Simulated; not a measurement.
CdI, doublet, geometry from GFN2-xTB (such geometries of metal compounds can be far from the true shape) (the spin is typed, not shown lowest) (all electrons, no relativity), with bond 1-2 at 2.2 times its length.

Input for the program:
Input:
```yaml
crystal:
  periodic: [false, false, false]
  atoms:
    - {symbol: Cd, position_ang: [0.00000000, 0.00000000, -4.90985385]}
    - {symbol: I, position_ang: [0.00000000, 0.00000000, 1.35288740]}
basis:
  gaussian:
    orbitals: 3-21G.json
hamiltonian:
  xc: hf
magnetization: {spin_polarized: true, initial_magnetization: 1}
scf: {lower_state_search: off}
```
The basis file holds 3-21G in the JSON format of the Basis Set Exchange.

Problem. What does this run give for the total energy, number of basis functions, <S^2>?

Solution. 
```
Item                               Result
-------------------------  --------------
total energy               -12328.0284 Eh
number of basis functions              72
<S^2>                               0.750
```
